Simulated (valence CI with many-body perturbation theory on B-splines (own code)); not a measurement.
# E1 line list for No20+

Method: relativistic CI+MBPT: four valence electrons over a frozen Dirac-Fock core [Xe] 4f14 5d10, radial functions for each j: 7 s, 7 p, 7 d, 7 f, 4 g, 2 h, with the one-electron correlation potential Σ1 (screened to all orders), the two-electron term Σ2, the three-electron term Σ3, Breit, model QED; selected single and double excitations, second order for the rest, scaled by the run's own slope (own B-spline code, finite nucleus).

No measured spectrum was set against this ion. As an estimate, terms of the open shell hold to a few per cent of their energy, and close levels can change places; configurations with another count of f electrons can be misplaced by thousands of cm⁻¹.

Lines 201 to 250 of 539 in falling wavelength, among levels below 51.695 eV, chosen from the strongest by gf and those to the six lowest levels. Wavelengths and rates use the calculated energies, so an error of 2000 cm⁻¹ moves a line at 503.4 Å by 1 % and its rate by three times that or more. Electric multipoles are in the length gauge, E1 and E2 with the static RPA response of the core. Weak lines are less certain than strong ones. Lines between different terms over intervals too small for the method are left out, as are lines whose strength nearly cancels. Where a level lies close to another of its J and parity, the split of strength between their lines is uncertain. The highest levels of a list are the least certain.

Levels are named by their leading jj configuration (3d3/2^4 stands for four electrons in 3d with j = 3/2), which in mixed levels can hold well under half, so a name can repeat and another be missing. Letters in brackets count levels of one name in rising energy.

```tsv
λ vac (Å)	Upper	Lower	A (s⁻¹)	log gf	Branch %
503.4	(5f5/2 5f7/2^2 6s) J=2 [c]	(5f5/2 5f7/2 6s^2) J=3	2.77e+06	-3.28	18.5
503.2	(5f5/2^2 5f7/2^2) J=8 [c]	(5f5/2^2 5f7/2 6s) J=8 [b]	3.83e+06	-2.61	5.8
501.3	(5f5/2 5f7/2^2 6s) J=5 [c]	(5f5/2 5f7/2 6s^2) J=5	3.23e+06	-2.87	34.8
500.8	(5f7/2^3 6s) J=3 [a]	(5f7/2^2 6s^2) J=4	5.35e+06	-2.85	4.4
499.7	(5f5/2 5f7/2^2 6s) J=1 [c]	(5f5/2^2 6s^2) J=0	4.95e+06	-3.25	24.7
497.2	(5f5/2^2 5f7/2^2) J=4 [c]	(5f5/2^2 5f7/2 6s) J=3 [c]	4.20e+06	-2.85	7.9
496.7	(5f5/2^2 5f7/2^2) J=7 [c]	(5f5/2^2 5f7/2 6s) J=8 [b]	3.21e+06	-2.75	4.8
495.8	(5f5/2^2 5f7/2^2) J=3 [e]	(5f5/2^2 5f7/2 6s) J=3 [d]	7.73e+06	-2.70	11.8
493.8	(5f5/2^2 5f7/2^2) J=5 [b]	(5f5/2^2 5f7/2 6s) J=4 [a]	2.52e+06	-2.99	12.2
492.3	(5f5/2 5f7/2^2 6s) J=5 [d]	(5f5/2 5f7/2 6s^2) J=4	7.79e+05	-3.51	11.6
488.2	(5f5/2 5f7/2^2 6s) J=4 [e]	(5f5/2 5f7/2 6s^2) J=5	3.79e+05	-3.91	3.0
487.6	(5f5/2^2 5f7/2^2) J=7 [b]	(5f5/2^2 5f7/2 6s) J=6 [b]	2.66e+06	-2.85	24.2
486.5	(5f5/2^2 5f7/2^2) J=5 [e]	(5f5/2^2 5f7/2 6s) J=6 [c]	3.04e+06	-2.93	1.0
486.2	(5f5/2^2 5f7/2^2) J=7 [c]	(5f5/2 5f7/2^2 6s) J=6 [a]	1.59e+07	-2.07	24.0
484.6	(5f5/2^2 5f7/2^2) J=8 [c]	(5f5/2^2 5f7/2 6s) J=7 [c]	4.58e+06	-2.56	6.9
483.3	(5f5/2^2 5f7/2 6s) J=3 [d]	(5f5/2^2 6s^2) J=4	5.43e+05	-3.88	12.4
482.2	(5f5/2 5f7/2^2 6s) J=3 [a]	(5f5/2^2 6s^2) J=2	2.59e+06	-3.20	32.8
482.0	(5f5/2^2 5f7/2 6s) J=5 [d]	(5f5/2^2 6s^2) J=4	1.57e+06	-3.22	22.4
481.3	(5f5/2^2 5f7/2^2) J=3 [c]	(5f5/2^2 5f7/2 6s) J=4 [b]	5.64e+06	-2.86	14.5
481.1	(5f5/2^2 5f7/2^2) J=2 [e]	(5f5/2^2 5f7/2 6s) J=2 [c]	7.80e+06	-2.87	10.4
480.7	(5f5/2 5f7/2^2 6s) J=3 [d]	(5f5/2 5f7/2 6s^2) J=4	1.91e+06	-3.33	9.5
480.6	(5f5/2^2 5f7/2^2) J=3 [e]	(5f5/2^2 5f7/2 6s) J=2 [c]	7.57e+06	-2.74	11.5
480.0	(5f7/2^3 6s) J=5 [a]	(5f5/2 5f7/2 6s^2) J=4	1.43e+06	-3.27	9.4
478.2	(5f5/2 5f7/2^2 6s) J=2 [d]	(5f5/2 5f7/2 6s^2) J=3	4.90e+06	-3.08	15.3
478.0	(5f5/2 5f7/2^3) J=6	(5f5/2^2 5f7/2 6s) J=7 [c]	2.62e+06	-2.93	11.5
477.9	(5f7/2^3 6s) J=6	(5f5/2 5f7/2 6s^2) J=6	5.02e+06	-2.65	57.3
476.9	(5f5/2 5f7/2^2 6s) J=5 [d]	(5f5/2 5f7/2 6s^2) J=5	1.07e+06	-3.40	15.8
474.2	(5f5/2 5f7/2^2 6s) J=5 [a]	(5f5/2^2 6s^2) J=4	6.08e+05	-3.65	22.2
474.0	(5f5/2^2 6s 6p1/2) J=4 [a]	(5f5/2 5f7/2 6s^2) J=3	1.33e+06	-3.40	0.3
473.5	(5f5/2^2 6s 6p1/2) J=4 [a]	(5f5/2 5f7/2 6s^2) J=4	1.49e+06	-3.35	0.3
472.3	(5f5/2^2 5f7/2^2) J=6 [d]	(5f5/2^2 5f7/2 6s) J=6 [b]	4.51e+06	-2.71	8.3
472.0	(5f5/2^2 5f7/2^2) J=8 [c]	(5f5/2^2 5f7/2 6s) J=7 [b]	5.31e+06	-2.52	8.0
470.3	(5f5/2 5f7/2^2 6s) J=1 [a]	(5f5/2^2 6s^2) J=2	3.51e+06	-3.46	33.7
470.2	(5f5/2 5f7/2^2 6s) J=4 [a]	(5f5/2^2 6s^2) J=4	6.48e+06	-2.71	61.3
470.0	(5f5/2^3 5f7/2) J=6 [b]	(5f5/2^2 5f7/2 6s) J=5 [a]	8.07e+06	-2.46	30.4
467.9	(5f5/2 5f7/2^2 6s) J=4 [b]	(5f5/2^2 6s^2) J=4	1.13e+06	-3.48	29.6
464.2	(5f5/2^2 5f7/2^2) J=3 [e]	(5f5/2^2 5f7/2 6s) J=3 [b]	7.35e+06	-2.78	11.2
463.5	(5f5/2^2 5f7/2^2) J=2 [d]	(5f5/2^3 6s) J=3	7.54e+06	-2.92	18.6
463.1	(5f5/2^3 6p1/2) J=5	(5f5/2^2 5f7/2 6s) J=6 [c]	7.27e+06	-2.59	0.2
462.4	(5f5/2 5f7/2^2 6s) J=4 [f]	(5f5/2 5f7/2 6s^2) J=3	8.39e+06	-2.62	22.0
461.9	(5f5/2 5f7/2^2 6s) J=4 [f]	(5f5/2 5f7/2 6s^2) J=4	7.67e+05	-3.66	2.0
459.5	(5f5/2^2 5f7/2^2) J=2 [e]	(5f5/2^2 5f7/2 6s) J=2 [b]	1.10e+07	-2.76	14.6
459.2	(5f5/2^2 6s 6p1/2) J=4 [a]	(5f5/2 5f7/2 6s^2) J=5	9.96e+06	-2.55	2.1
457.9	(5f5/2 5f7/2^2 6s) J=3 [a]	(5f5/2^2 6s^2) J=4	2.10e+06	-3.33	26.6
457.9	(5f5/2^2 5f7/2^2) J=6 [d]	(5f5/2^2 5f7/2 6s) J=5 [b]	1.01e+07	-2.38	18.7
457.1	(5f5/2^3 5f7/2) J=6 [b]	(5f5/2^2 5f7/2 6s) J=6 [a]	3.85e+06	-2.80	14.5
456.4	(5f5/2^2 5f7/2^2) J=2 [c]	(5f5/2^3 6s) J=2 [b]	6.38e+06	-3.00	15.3
456.0	(5f7/2^3 6s) J=5 [b]	(5f5/2 5f7/2 6s^2) J=6	6.57e+06	-2.65	1.9
455.2	(5f5/2 5f7/2^2 6s) J=2 [b]	(5f5/2^2 6s^2) J=2	1.82e+06	-3.55	15.4
454.8	(5f5/2 5f7/2^2 6s) J=4 [g]	(5f5/2 5f7/2 6s^2) J=4	5.16e+06	-2.84	4.8
```

Run time: the calculation behind this took 5.4 min of wall time on one thread of Intel Xeon at 2.3 GHz. The host was shared, so the time is rough.
